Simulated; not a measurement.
Isolated molecules relaxed with PBE0-D4/def2-TZVP; ΔE leaves out vibrations. CCSD(T)/CBS is the MP2 limit (def2-TZVPP, def2-QZVPP) plus CCSD(T) − MP2 in def2-TZVPP, frozen cores. DFT in def2-TZVPP. def2 core potentials past Kr. For Sb outer-core shells are correlated without core-valence functions, which leaves a few kJ/mol of doubt a bond. One conformer a species, not always the lowest.

Consider the substitution at a C–O bond: `C=NC[O][SbH2]` + `[SiH3]S` → `C=NCS[SiH3]` + `[OH][SbH2]`.

| level | ΔE (eV) |
| --- | --- |
| PBE0-D4 | -0.17 |
| CCSD(T)/def2-TZVPP | -0.13 |

What does CCSD(T)/CBS give? (An estimate is asked.)

The calculation gave: -0.18 eV. The listed levels differ from it by 0.01, 0.05 eV.

Largest T1 diagnostic among the species: 0.014.

In def2-TZVPP, CCSD(T) changes the Hartree–Fock value by −0.08 eV (the triples alone add −0.02 eV) and MP2 changes it by −0.16 eV.

CCSD(T)/CBS has its own doubt, a few kJ/mol and more with outer-core shells, so smaller differences from it don't rank the levels.

Wall times of runs on species here (5 to 12 atoms): PBE0-D4/def2-TZVPP single point (4 runs), 1.1 to 4.4 s each; CCSD(T)/def2-TZVPP single point (4 runs), 8 s to 4.2 min each. They ran on 2 to 4 threads of various Arm Neoverse and Intel Xeon processors (where recorded). Some hosts were shared, and the program was a development build.
